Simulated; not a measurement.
Isomers of C₂H₄CuNO (singlet), relaxed with PBE0-D4/def2-SVP; total energies from the program at PBE0-D4/def2-TZVP.

```json
{"isomer": "A", "description": "Cu(NCMe)(OH) (C2H4CuNO)", "energy (Eh)": "-1848.74319"}
{"isomer": "B", "description": "Cu(CNMe)(OH) (C₂H₄CuNO)", "energy (Eh)": "-1848.72486"}
```

Task: Work out the relative energies (1 Eh = 2625.5 kJ/mol) and the Boltzmann populations at 800 K from electronic energies alone (R = 8.314 J/mol/K).

Result: ΔE: A 0.0, B 48.1 kJ/mol. RT = 6.65 kJ/mol. Factors exp(−ΔE/RT): A 1, B 0.000722; sum 1.001. Populations: A 99.9 %, B 0.1 %. Zero-point energy, vibrational entropy and symmetry numbers are left out and can shift these; an error of 4 kJ/mol changes a ratio by a factor of 1.8. Over the other density-functional and correlated levels in def2 sets, the gap between A and B ranges from 40 to 54 kJ/mol.

Time and hardware: of two timed runs behind this (PBE0-D4/def2-TZVP single point; inputs of 9 atoms), the shorter took 2.3 s of wall time and the longer 2.5 s, on 2 threads of Intel Xeon 6975P-C. The hosts were shared with other jobs. The program was a development build.
